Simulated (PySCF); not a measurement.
# `CCP(CC)C(F)=C(F)F`: 4 charge schemes on one density

Compound: C6H10F3P.
SMILES with atom numbers: `[CH3:1][CH2:2][P:3]([CH2:4][CH3:5])[C:6]([F:7])=[C:8]([F:9])[F:10]` (hydrogens: H11, H12, H13 on C1; H14, H15 on C2; H16, H17 on C4; H18, H19, H20 on C5)

Geometry (GFN2-xTB, Å), atoms numbered from 1 in this order:
```xyz
20
C6H10F3P angstrom
C      2.776   -0.284   -0.022
C      1.445   -0.917    0.364
P      0.081   -0.343   -0.768
C     -1.351   -1.127    0.129
C     -2.679   -0.695   -0.479
C     -0.108    1.335   -0.031
F     -0.228    1.447    1.308
C     -0.126    2.430   -0.777
F     -0.011    2.384   -2.097
F     -0.254    3.683   -0.363
H      2.737    0.798    0.092
H      3.576   -0.665    0.609
H      3.018   -0.506   -1.059
H      1.190   -0.686    1.401
H      1.502   -2.003    0.257
H     -1.308   -0.875    1.192
H     -1.226   -2.209    0.028
H     -2.821    0.380   -0.374
H     -3.507   -1.199    0.016
H     -2.711   -0.938   -1.539
```

Density: PBE0/pcSseg-1 (PySCF); schemes: Mulliken, IAO, Hirshfeld and ESP-fitted. Isolated species at its GFN2-xTB geometry (one conformer only).

Q: Which atoms carry the highest charge in the Mulliken, IAO, Hirshfeld and ESP-fitted schemes?

A: The schemes don't all agree: Mulliken C8 (+0.581); IAO C8 (+0.517); Hirshfeld P3 (+0.156); ESP-fitted C8 (+0.525).

Q: At which atom do the 4 schemes differ most?

A: At P3: from -0.267 (ESP-fitted) to +0.495 e (IAO), 0.762 e apart.

Q: Tabulate the Mulliken, IAO, Hirshfeld and ESP-fitted charges.

A: In e:

```tsv
atom	environment	Mulliken	IAO	Hirshfeld	ESP-fitted
C1	methyl carbon	-0.256	-0.416	-0.123	-0.273
C2	sp3 carbon bound to phosphorus	-0.473	-0.430	-0.113	+0.170
P3	phosphine phosphorus	+0.380	+0.495	+0.156	-0.267
C4	sp3 carbon bound to phosphorus	-0.473	-0.430	-0.113	+0.185
C5	methyl carbon	-0.256	-0.416	-0.123	-0.264
C6	vinylic C–F carbon	-0.119	-0.026	-0.013	-0.151
F7	vinyl fluorine	-0.270	-0.264	-0.073	-0.082
C8	=CF2 carbon	+0.581	+0.517	+0.151	+0.525
F9	vinyl fluorine	-0.231	-0.236	-0.062	-0.178
F10	vinyl fluorine	-0.234	-0.232	-0.066	-0.176
H11	methyl hydrogen	+0.126	+0.141	+0.032	+0.090
H12	methyl hydrogen	+0.125	+0.146	+0.044	+0.059
H13	methyl hydrogen	+0.123	+0.143	+0.038	+0.086
H14	methylene hydrogen	+0.155	+0.142	+0.034	-0.004
H15	methylene hydrogen	+0.146	+0.146	+0.042	+0.035
H16	methylene hydrogen	+0.155	+0.142	+0.034	-0.009
H17	methylene hydrogen	+0.146	+0.146	+0.042	+0.029
H18	methyl hydrogen	+0.126	+0.141	+0.032	+0.086
H19	methyl hydrogen	+0.125	+0.146	+0.044	+0.055
H20	methyl hydrogen	+0.123	+0.143	+0.038	+0.084
```

Mean size of the charges over all atoms: IAO 0.245 e, Mulliken 0.231 e, ESP-fitted 0.140 e, Hirshfeld 0.068 e. Each set sums to the total charge, 0, to within 0.001 e. The IAO scheme counts the electrons in orthogonalised intrinsic atomic orbitals, a minimal basis polarised so that it spans the occupied orbitals exactly.

Q: How closely do the schemes follow one another over all atoms?

A: Correlation coefficient and root-mean-square difference: IAO with Hirshfeld 1.00, 0.204 e; Mulliken with IAO 0.97, 0.065 e; Mulliken with Hirshfeld 0.96, 0.192 e; Hirshfeld with ESP-fitted 0.38, 0.172 e; IAO with ESP-fitted 0.37, 0.275 e; Mulliken with ESP-fitted 0.36, 0.265 e.

Q: How many electrons does the IAO scheme count on C1?

A: Z − q = 6 − (-0.416) = 6.416.

Q: Sum the charges by element, for elements with more than one atom.

A: 
```
element  atoms  Mulliken     IAO  Hirshfeld  ESP-fitted
      C      6    -0.996  -1.202     -0.332      +0.192
      F      3    -0.735  -0.732     -0.201      -0.436
      H     10    +1.351  +1.438     +0.378      +0.511
```

These values come from a run that also computed NMR shieldings. The run took 42 s on one thread of an Arm Neoverse V2, on a shared host.
